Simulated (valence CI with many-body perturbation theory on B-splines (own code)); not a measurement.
## E1 transitions of Lv82+

Calculated by relativistic CI+MBPT: six valence electrons over a frozen Dirac-Fock core [Ar] 3d10, a basis of 9 s, 9 p, 8 d, 6 f, 3 g, 1 h functions for each j, with the one-electron correlation potential Σ1, the two-electron term Σ2, the three-electron term Σ3, Breit, model QED; selected CI, second order for the rest, scaled by the run's own slope (own B-spline code, finite nucleus).

The last digits are not significant, and no measured levels were compared; by estimate large intervals hold to a few tenths of a per cent, small ones and those within an open d or f shell to about a per cent. Among the levels kept, up to 750 cm⁻¹ of a level comes from second order outside the variational space, and about a tenth of that is noise between levels of different J, which matters for small intervals. The start configuration was taken from a lighter ion of the sequence.

Lines 151 to 168 of 168 in falling wavelength, among levels below 96.880 Ry, chosen from the strongest by gf and those to the six lowest levels. Wavelengths and rates use the calculated energies. Electric multipoles are in the length gauge with retardation, E1 and E2 with the static RPA response of the core. Weak lines are less certain than strong ones. Lines between different terms over intervals too small for the method are left out, as are lines whose strength nearly cancels. The highest levels of a list are the least certain.

Levels are named by their leading jj configuration (3d3/2^4 stands for four electrons in 3d with j = 3/2), which in mixed levels can hold well under half, so a name can repeat and another be missing.

| λ vac (Å) | Upper | Lower | A (s⁻¹) | log gf | Branch % |
| --- | --- | --- | --- | --- | --- |
| 19.22 | (4s^2 4p1/2 4p3/2^3) J=2 | (4s^2 4p1/2^2 4p3/2 4d5/2) J=2 | 1.79e+09 | -3.30 | 3.5 |
| 16.62 | (4s^2 4p1/2^2 4d5/2^2) J=4 | (4s^2 4p1/2^2 4p3/2 4d3/2) J=3 | 2.42e+08 | -4.04 | 0.0 |
| 16.51 | (4s^2 4p1/2^2 4d5/2^2) J=2 | (4s^2 4p1/2^2 4p3/2 4d3/2) J=3 | 3.21e+09 | -3.18 | 0.1 |
| 16.51 | (4s^2 4p1/2^2 4d5/2^2) J=2 | (4s^2 4p1/2^2 4p3/2 4d3/2) J=1 | 6.46e+08 | -3.88 | 0.0 |
| 16.34 | (4s^2 4p1/2^2 4d5/2^2) J=2 | (4s^2 4p1/2^2 4p3/2 4d3/2) J=2 | 1.37e+09 | -3.56 | 0.0 |
| 16.16 | (4s^2 4p1/2^2 4d5/2^2) J=0 | (4s^2 4p1/2^2 4p3/2 4d3/2) J=1 | 1.39e+09 | -4.27 | 0.0 |
| 14.72 | (4s^2 4p1/2 4p3/2^3) J=1 | (4s^2 4p1/2^2 4p3/2 4d3/2) J=1 | 4.00e+09 | -3.41 | 15.3 |
| 14.68 | (4s^2 4p1/2 4p3/2^3) J=1 | (4s^2 4p1/2^2 4p3/2 4d3/2) J=0 | 4.13e+09 | -3.40 | 15.8 |
| 14.60 | (4s^2 4p1/2 4p3/2^3) J=2 | (4s^2 4p1/2^2 4p3/2 4d3/2) J=3 | 7.26e+08 | -3.94 | 1.4 |
| 14.59 | (4s^2 4p1/2 4p3/2^3) J=2 | (4s^2 4p1/2^2 4p3/2 4d3/2) J=1 | 2.27e+10 | -2.44 | 44.2 |
| 14.58 | (4s^2 4p1/2 4p3/2^3) J=1 | (4s^2 4p1/2^2 4p3/2 4d3/2) J=2 | 2.93e+08 | -4.55 | 1.1 |
| 14.46 | (4s^2 4p1/2 4p3/2^3) J=2 | (4s^2 4p1/2^2 4p3/2 4d3/2) J=2 | 1.27e+10 | -2.70 | 24.7 |
| 10.45 | (4s^2 4p1/2^2 4d3/2 4f5/2) J=2 | (4s^2 4p1/2^2 4p3/2^2) J=2 | 8.77e+09 | -3.14 | 0.6 |
| 10.37 | (4s^2 4p1/2^2 4d3/2 4f5/2) J=1 | (4s^2 4p1/2^2 4p3/2^2) J=0 | 4.66e+06 | -6.65 | 0.0 |
| 10.33 | (4s^2 4p1/2^2 4d3/2 4f5/2) J=3 | (4s^2 4p1/2^2 4p3/2^2) J=2 | 8.96e+09 | -3.00 | 0.2 |
| 10.23 | (4s^2 4p1/2^2 4d3/2 4f5/2) J=1 | (4s^2 4p1/2^2 4p3/2^2) J=2 | 8.56e+09 | -3.39 | 0.3 |
| 9.811 | (4s^2 4p1/2^2 4d3/2 4f7/2) J=3 | (4s^2 4p1/2^2 4p3/2^2) J=2 | 4.62e+05 | -7.33 | 0.0 |
| 9.754 | (4s^2 4p1/2^2 4d3/2 4f7/2) J=2 | (4s^2 4p1/2^2 4p3/2^2) J=2 | 2.29e+07 | -5.79 | 0.0 |

(1) How does gf follow from A for the line at 16.62 Å?

Answers

(1) gf = 1.4992 × (2J+1)_upper × A / σ², with σ = 6015510 cm⁻¹ and 2J+1 = 9: gf = 9.04e-05.

Time and hardware: the calculation behind this took 10 min of wall time on one thread of Intel Xeon at 2.3 GHz. The host was shared with other jobs.
